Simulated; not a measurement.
`N=C(O)[SiH2][SeH]` and `N=[C](O)[GeH3]` differ in one atom or group.

PBE0-D4/def2-TZVP geometries, multiplicity 1. Each molecule was computed in one conformer, which needn't be the lowest.

Scalar relativity is left out up to krypton.

| property | `N=C(O)[SiH2][SeH]` |
| --- | --- |
| size of the dipole moment (PBE/def2-TZVPP) / D | 2.08 |
| HOMO energy (B3LYP/def2-TZVPP) / eV | -6.87 |
| HOMO energy (PBE0/def2-TZVPP) / eV | -7.10 |
| size of the dipole moment (ωB97M-V/def2-TZVPP) / D | 2.12 |
| LUMO energy (PBE0/def2-TZVPP) / eV | -0.76 |
| LUMO energy (ωB97M-V/def2-TZVPP) / eV | 1.24 |

Q: Give the same properties after the change, and the shifts. (Estimate.)

A: the program gave:
```csv
property,`N=[C](O)[GeH3]`,shift
size of the dipole moment (PBE/def2-TZVPP) / D,0.83,-1.25
HOMO energy (B3LYP/def2-TZVPP) / eV,-7.55,-0.68
HOMO energy (PBE0/def2-TZVPP) / eV,-7.76,-0.66
size of the dipole moment (ωB97M-V/def2-TZVPP) / D,1.10,-1.02
LUMO energy (PBE0/def2-TZVPP) / eV,-0.15,0.61
LUMO energy (ωB97M-V/def2-TZVPP) / eV,2.00,0.76
```

With PBE0 the HOMO falls by 0.66 eV and the LUMO rises by 0.61 eV, so the gap widens by about 1.27 eV. PBE moves the HOMO by -0.41 eV and ωB97M-V by -0.79 eV. Dipoles are sizes alone; their direction can turn.

B3LYP here is the variant with VWN-RPA as its local correlation; programs differ in this.

Spin–orbit coupling is left out; it splits and shifts lone-pair levels of the heavy atoms by tenths of an eV.

Positive LUMOs are unbound, so they and the gaps depend on the basis.

Wall times of runs on species here (9 to 10 atoms): PBE0-D4/def2-TZVPP single point (2 runs), 2.3 to 4.3 s each; wB97M-V/def2-TZVPP single point (2 runs), 8.5 to 16 s each; PBE0-D4/def2-TZVP relaxation (2 runs), 17 to 83 s each. They ran on 4 threads of Arm Neoverse V1. The hosts were shared, and the program was a development build.
